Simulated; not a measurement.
Results of a calculation; reference values are marked as such.
Species: Sn2+. Configuration: [Kr] 4d10 5s2. Level of theory: Dirac Kohn-Sham, PBEsol, spin-unpolarised, spherical densities, point nucleus (a radial shooting solver on a logarithmic mesh with Libxc functionals).

Normalised radial functions P(r) = r R(r) (large component), r in bohr:

```
   r/bohr * 4p3/2, o 4d3/2, + 5s1/2 (the largest magnitude, 1.19, reaches the edge; | marks zero, & curves that meet)
 0.004883                             & +
 0.007521                             o*+
  0.01158                             o*+
  0.01784                             o +*
  0.02749                             o+   *
  0.04234                            +|o      *
  0.06521                          +  |  o      *
   0.1005                          +  |     *o
   0.1547                        *    |+         o
   0.2383              *              |     +     o
   0.3671                       *     |+o
   0.5655              o      +       |                  *
    0.871     o                   +   |                          *
    1.342            o                |          +  *
    2.067                      o      |  *              +
    3.183                            o*         +
    4.903                             & +
    7.553                             &
```

4p3/2: eigenvalue -104.66 eV, 2 radial nodes at r = 0.131, 0.410 bohr, <r> = 0.895 bohr, 90 % of the charge inside 1.32 bohr. 4d3/2: eigenvalue -43.822 eV, 1 radial node at r = 0.386 bohr, <r> = 1.08 bohr, 90 % of the charge inside 1.68 bohr. 5s1/2: eigenvalue -26.155 eV, 4 radial nodes at r = 0.0363, 0.144, 0.390, 0.982 bohr, <r> = 2.21 bohr, 90 % of the charge inside 3.21 bohr.

Cost: the run behind this took 0.15 s of wall time on one thread (processor not recorded).
